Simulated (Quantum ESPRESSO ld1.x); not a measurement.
Values are calculated unless marked as measured or tabulated.
Task: U+, 91 electrons, occupied as [Rn] 5f2 6d2 7s1 (not the ground configuration). Code: ld1.x of Quantum ESPRESSO 7.5. Model: Dirac Kohn-Sham, PBEsol, spin-unpolarised, spherical densities, point nucleus; open shells fill j = l - 1/2 first. Some entries of the table are withheld. Estimate them.

| orbital | occ. | eigenvalue (eV) | r(max) (bohr) |
|---|---|---|---|
| 1s1/2 | 2 | -115808 | 0.0081 |
| 2s1/2 | 2 | -21635.8 | 0.049 |
| 2p1/2 | 2 | -20858.8 | 0.035 |
| 2p3/2 | 4 | -17030.9 | 0.044 |
| 3s1/2 | 2 | -5468.73 | 0.137 |
| 3p1/2 | 2 | -5116.62 | (1) |
| 3p3/2 | 4 | -4234.69 | (2) |
| 3d3/2 | 4 | -3678.94 | 0.112 |
| 3d5/2 | 6 | -3500.08 | 0.116 |
| 4s1/2 | 2 | -1400.58 | 0.305 |
| 4p1/2 | 2 | (3) | 0.301 |
| 4p3/2 | 4 | (4) | 0.336 |
| 4d3/2 | 4 | -760.541 | 0.323 |
| 4d5/2 | 6 | -718.259 | 0.334 |
| 4f5/2 | 6 | -387.524 | 0.284 |
| 4f7/2 | 8 | -376.508 | 0.289 |
| 5s1/2 | 2 | -319.067 | 0.633 |
| 5p1/2 | 2 | -257.635 | 0.653 |
| 5p3/2 | 4 | -203.042 | 0.725 |
| 5d3/2 | 4 | -113.244 | 0.785 |
| 5d5/2 | 6 | -105.119 | 0.804 |
| 6s1/2 | 2 | -56.2670 | 1.34 |
| 6p1/2 | 2 | -38.2192 | 1.47 |
| 6p3/2 | 4 | -28.8989 | 1.65 |
| 5f5/2 | 2 | -12.5537 | (5) |
| 5f7/2 | 0 | -11.6413 | (6) |
| 7s1/2 | 1 | -9.7679 | 3.26 |
| 6d3/2 | 2 | -9.1454 | 2.22 |
| 6d5/2 | 0 | -8.4718 | 2.31 |

Result: 
(1) 3p1/2 r(max) (bohr): 0.127
(2) 3p3/2 r(max) (bohr): 0.144
(3) 4p1/2 eigenvalue (eV): -1242.23
(4) 4p3/2 eigenvalue (eV): -1012.20
(5) 5f5/2 r(max) (bohr): 1.04
(6) 5f7/2 r(max) (bohr): 1.06

Run time: the run behind this took 2.4 s on one thread (processor not recorded).
